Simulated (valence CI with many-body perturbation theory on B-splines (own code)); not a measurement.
# Rg30+: calculated level list

Method: relativistic CI+MBPT: three valence electrons over a frozen Dirac-Fock core [Xe] 4f14 5d10, a basis of 7 s, 7 p, 7 d, 7 f, 4 g, 2 h functions for each j, with the one-electron correlation potential Σ1 (screened to all orders), the two-electron term Σ2, the three-electron term Σ3, Breit, model QED; selected single and double excitations, second order for the rest, scaled by the run's own slope (own B-spline code, finite nucleus).

No measured spectrum was set against this ion. As an estimate, large intervals hold to a few tenths of a per cent, small ones and those within an open d or f shell to about a per cent. Excitations out of the core, of the other parity, are not computed and may begin above about 158 eV (a cautious bound); beyond it only levels of the ground parity were kept, without lifetimes. The start configuration was taken from a lighter ion of the sequence.

Levels 136 to 170 of 170, with energies above the lowest level, (5f5/2^3) J=9/2. "Leading %" is the weight of the configuration and term that name the level; weights of strongly mixed levels are sums over their largest components and can fall short. In the jj column 3d3/2^4 stands for four electrons in 3d with j = 3/2. Lifetimes count E1, E2, E3, M1 and M2 decay at the calculated energies, and are blank where another channel may lead or the interval is too uncertain; long ones can be off by a factor of two.

| No. | Configuration | Term | J | E (cm⁻¹) | Leading % | Lifetime | Leading jj | Second component |
| --- | --- | --- | --- | --- | --- | --- | --- | --- |
| 136 | 5f 6s 6p | 4D | 1/2 | 1268100 | 100 | 20.9 ns | 5f5/2 6s 6p3/2 (100 %) |  |
| 137 | 5f2 6p | 4D° | 5/2 | 1269600 | 50 | 3.10 ps | 5f5/2 5f7/2 6p3/2 (99 %) | 35 % 5f2 6p 4P° |
| 138 | 5f2 6p | 2H° | 9/2 | 1272800 | 51 |  | 5f5/2 5f7/2 6p3/2 (83 %) | 36 % 5f2 6p 2G° |
| 139 | 5f2 6p | 2D° | 3/2 | 1274400 | 51 |  | 5f5/2 5f7/2 6p3/2 (93 %) | 19 % 5f2 6p 4P° |
| 140 | 5f2 6p | 2P° | 1/2 | 1283700 | 60 |  | 5f5/2 5f7/2 6p3/2 (90 %) | 16 % 5f2 6p 4P° |
| 141 | 5f2 6p | 4H° | 13/2 | 1291100 | 46 |  | 5f7/2^2 6p3/2 (96 %) | 44 % 5f2 6p 2I° |
| 142 | 5f2 6p | 2H° | 11/2 | 1295600 | 49 |  | 5f7/2^2 6p3/2 (96 %) | 36 % 5f2 6p 4G° |
| 143 | 5f2 6p | 2G° | 9/2 | 1296700 | 38 |  | 5f7/2^2 6p3/2 (91 %) | 37 % 5f2 6p 4F° |
| 144 | 5f2 6p | 2F° | 5/2 | 1300100 | 40 |  | 5f7/2^2 6p3/2 (98 %) | 39 % 5f2 6p 2D° |
| 145 | 5f2 6p | 2H° | 11/2 | 1302400 | 43 |  | 5f7/2^2 6p3/2 (95 %) | 38 % 5f2 6p 4G° |
| 146 | 5f2 6p | 2K° | 15/2 | 1304200 | 54 |  | 5f7/2^2 6p3/2 (81 %) | 46 % 5f2 6p 4I° |
| 147 | 5f2 6p | 2F° | 7/2 | 1305600 | 51 |  | 5f7/2^2 6p3/2 (98 %) | 17 % 5f2 6p 4D° |
| 148 | 5f2 6p | 2P° | 1/2 | 1318700 | 71 |  | 5f7/2^2 6p3/2 (90 %) | 18 % 5f2 6p 2S° |
| 149 | 5f2 6p | 2G° | 9/2 | 1323200 | 43 |  | 5f7/2^2 6p3/2 (91 %) | 36 % 5f2 6p 2H° |
| 150 | 5f2 6p | 2F° | 7/2 | 1325300 | 48 |  | 5f7/2^2 6p3/2 (98 %) | 36 % 5f2 6p 4D° |
| 151 | 5f2 6p | 2P° | 3/2 | 1331000 | 50 |  | 5f7/2^2 6p3/2 (92 %) | 32 % 5f2 6p 2D° |
| 152 | 5f2 6p | 2D° | 5/2 | 1337200 | 54 |  | 5f7/2^2 6p3/2 (98 %) | 24 % 5f2 6p 4P° |
| 153 | 5f2 6p | 2P° | 3/2 | 1368300 | 50 |  | 5f7/2^2 6p3/2 (75 %) | 23 % 6s2 6p 2P° |
| 154 | 6s2 6p | 2P° | 3/2 | 1412600 | 76 |  | 6s^2 6p3/2 (76 %) | 19 % 5f2 6p 2P° |
| 155 | 5f 6p2 | 2G° | 7/2 | 1664000 | 53 |  | 5f5/2 6p1/2 6p3/2 (98 %) | 42 % 5f 6p2 4G° |
| 156 | 5f 6p2 | 4G° | 5/2 | 1664600 | 47 |  | 5f5/2 6p1/2 6p3/2 (100 %) | 29 % 5f 6p2 2D° |
| 157 | 5f 6p2 | 4F° | 3/2 | 1675400 | 60 |  | 5f5/2 6p1/2 6p3/2 (100 %) | 21 % 5f 6p2 4D° |
| 158 | 5f 6p2 | 2F° | 5/2 | 1681700 | 61 |  | 5f5/2 6p1/2 6p3/2 (97 %) | 15 % 5f 6p2 4F° |
| 159 | 5f 6p2 | 2H° | 9/2 | 1682300 | 56 |  | 5f5/2 6p1/2 6p3/2 (96 %) | 23 % 5f 6p2 2G° |
| 160 | 5f 6p2 | 2F° | 7/2 | 1688700 | 36 |  | 5f5/2 6p1/2 6p3/2 (96 %) | 21 % 5f 6p2 2G° |
| 161 | 5f 6p2 | 2D° | 3/2 | 1692800 | 56 |  | 5f5/2 6p1/2 6p3/2 (97 %) | 18 % 5f 6p2 4D° |
| 162 | 5f 6p2 | 2P° | 1/2 | 1700700 | 62 |  | 5f5/2 6p1/2 6p3/2 (97 %) | 36 % 5f 6p2 4D° |
| 163 | 5f 6p2 | 4D° | 7/2 | 1738700 | 48 |  | 5f7/2 6p1/2 6p3/2 (97 %) | 32 % 5f 6p2 2G° |
| 164 | 5f 6p2 | 2D° | 5/2 | 1741700 | 50 |  | 5f7/2 6p1/2 6p3/2 (99 %) | 32 % 5f 6p2 4D° |
| 165 | 5f 6p2 | 4G° | 9/2 | 1741900 | 43 |  | 5f7/2 6p1/2 6p3/2 (99 %) | 40 % 5f 6p2 4F° |
| 166 | 5f 6p2 | 2F° | 7/2 | 1748200 | 67 |  | 5f7/2 6p1/2 6p3/2 (97 %) | 12 % 5f 6p2 4F° |
| 167 | 5f 6p2 | 2G° | 9/2 | 1749300 | 70 |  | 5f7/2 6p1/2 6p3/2 (96 %) | 15 % 5f 6p2 4F° |
| 168 | 5f 6p2 | 2H° | 11/2 | 1755100 | 63 |  | 5f7/2 6p1/2 6p3/2 (97 %) | 35 % 5f 6p2 4G° |
| 169 | 5f 6p2 | 2P° | 3/2 | 1766500 | 54 |  | 5f7/2 6p1/2 6p3/2 (97 %) | 35 % 5f 6p2 2D° |
| 170 | 5f 6p2 | 2F° | 5/2 | 1767300 | 50 |  | 5f7/2 6p1/2 6p3/2 (98 %) | 28 % 5f 6p2 2D° |

Where two levels of one J and parity lie close, their mixing, g and order are uncertain.

The run behind this took 2.2 min (wall time) on one thread of Intel Xeon at 2.3 GHz. The host was shared with other jobs, which can slow a run.
